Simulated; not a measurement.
C2H4ClFSi, SMILES `F/C(Cl)=C\[SiH3]`. The species carries charge 0 and has multiplicity 1.

```xyz
9

F     1.600    0.622   -1.097
C     0.315    0.425   -1.363
Cl   -0.037    0.783   -2.997
C    -0.540    0.005   -0.448
Si   -0.035   -0.352    1.310
H    -1.566   -0.125   -0.768
H    -1.252   -0.758    2.056
H     0.961   -1.453    1.361
H     0.554    0.854    1.946
```

Question: Give the diagnostics of a CCSD(T)/def2-TZVPP run (frozen core). (Best estimate.)

Answer: The calculation gave: T1 = 0.0120, largest single amplitude 0.022, largest double 0.065, (T) share of the correlation energy 4.0 %, 9 CCSD cycles. The RHF solution is stable towards an unrestricted one. T1 lies under the customary mark of 0.02 for closed shells.
